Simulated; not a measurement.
Reaction (ligand exchange at a B–C bond): `NB(F)/C=C/[SiH3]` + NH₃ → `NB(N)F` + `C=C[SiH3]`

Isolated molecules relaxed with PBE0-D4/def2-TZVP; ΔE leaves out vibrations. CBS: MP2 limit from def2 TZ/QZ plus the TZ coupled-cluster correction, frozen cores. This one scheme is used for every species. Functionals use def2-TZVPP. One conformer a species, not always the lowest.

```json
{"species": "`NB(F)/C=C/[SiH3]`", "CAM-B3LYP-D4 energy (Eh)": "-549.47950"}
{"species": "NH₃", "CAM-B3LYP-D4 energy (Eh)": "-56.55787"}
{"species": "`NB(N)F`", "CAM-B3LYP-D4 energy (Eh)": "-236.78445"}
{"species": "`C=C[SiH3]`", "CAM-B3LYP-D4 energy (Eh)": "-369.28144"}
```

Task: Work out ΔE.

Result: ΔE = (-236.78445) + (-369.28144) − (-549.47950) − (-56.55787) = -0.02852 Eh = -17.9 kcal/mol. CCSD(T)/CBS gives -16.4 kcal/mol.

Largest T1 diagnostic among the species: 0.012.

Leaving LDA and LC-ωPBE aside and taking each functional with its dispersion term where it has one, the values, not all of them listed here, spread over 3.3 kcal/mol, from BHLYP-D4 to revPBE-D4. LDA lies −1.0 kcal/mol from PBE without D4. From PBE to PBE0 (25 % exact exchange), in def2-TZVPP and without D4, ΔE moves by −1.2 kcal/mol. At CCSD(T), def2-SVP lies −1.4 kcal/mol from the extrapolated value and def2-TZVPP +0.0 kcal/mol.

Wall-clock times of runs on species here (4 to 13 atoms): revPBE-D4/def2-TZVPP single point (4 runs), 0.56 to 2.3 s each; PBE0-D4/def2-TZVP vibrational analysis (4 runs), 7.5 s to 3.2 min each. They ran on 2 to 4 threads of AMD EPYC 7R13 (where recorded). Some hosts were shared with other jobs. The program was a development build.
